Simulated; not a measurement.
Two isomers of C5H8O2: A = `C=C(C)C(=O)OC`, B = `COC(=O)C1CC1`.

Isolated molecules relaxed with PBE0-D4/def2-TZVP; ΔE leaves out vibrations. CCSD(T)/CBS adds triple-zeta CCSD(T) − MP2 to the extrapolated MP2 energy (def2 sets, frozen cores). DFT in def2-TZVPP. B3LYP here is the variant with VWN-RPA as its local correlation; programs differ in this. Each species was taken in one conformer, which may not be the lowest.

A:

```xyz
15

C    -1.0229    1.2081    1.6727
C    -0.6091    0.7602    0.4912
C    -0.9910    1.3740   -0.8161
C     0.2905   -0.4290    0.4972
O     0.6679   -1.0171    1.4771
O     0.6443   -0.7819   -0.7474
C     1.5053   -1.9105   -0.8329
H    -1.6780    2.0680    1.7500
H    -0.7076    0.7150    2.5841
H    -0.1086    1.7050   -1.3687
H    -1.5056    0.6522   -1.4549
H    -1.6467    2.2308   -0.6587
H     2.4391   -1.7220   -0.3010
H     1.6940   -2.0622   -1.8934
H     1.0285   -2.7907   -0.3991
```

B:

```xyz
15

C    -2.292    0.741    0.604
O    -1.002    0.168    0.436
C    -0.278    0.679   -0.574
O    -0.679    1.557   -1.291
C     1.049    0.043   -0.696
C     1.795   -0.410    0.533
C     1.225   -1.423   -0.388
H    -2.741    0.221    1.448
H    -2.896    0.602   -0.294
H    -2.215    1.809    0.812
H     1.627    0.459   -1.511
H     1.303   -0.260    1.485
H     2.866   -0.250    0.534
H     0.345   -1.961   -0.063
H     1.895   -1.975   -1.035
```

Question: Which is lower in electronic energy at CCSD(T)/CBS, and by how much? (An estimate is asked.)

Answer: the program gave: A, by 7.1 kcal/mol.

Question: Give E(B) − E(A) in kcal/mol with HF/def2-TZVPP, PBE0-D4, CCSD/def2-TZVPP, B3LYP, r2SCAN-D4, MP2/def2-TZVPP, B2PLYP. (Best estimate.)

Answer: Computed: HF/def2-TZVPP 8.0, PBE0-D4 3.4, CCSD/def2-TZVPP 6.2, B3LYP 8.4, r2SCAN-D4 5.5, MP2/def2-TZVPP 4.5, B2PLYP 7.5. None reverses the order clearly.

Largest T1 diagnostic: 0.014.

In def2-TZVPP, CCSD(T) changes the Hartree–Fock value by −1.1 kcal/mol (the triples alone add +0.6 kcal/mol) and MP2 changes it by −3.5 kcal/mol. From PBE to PBE0 (25 % exact exchange), in def2-TZVPP and without D4, E(B) − E(A) moves by −1.9 kcal/mol.

Wall times of runs on species here (15 atoms): PBE0-D4/def2-TZVPP single point (2 runs), 2.5 to 4.8 s each; r2SCAN-D4/def2-TZVPP single point (2 runs), 4 to 5.5 s each; CCSD(T)/def2-TZVPP single point (2 runs), 9.5 to 12 s each; PBE0-D4/def2-TZVP relaxation (2 runs), 26 s each; PBE0-D4/def2-TZVP vibrational analysis, 4.7 min. They ran on one NVIDIA H100 GPU, with 2 threads of AMD EPYC 7R13. The hosts and some GPUs were shared, so the times are rough. The program was a development build.
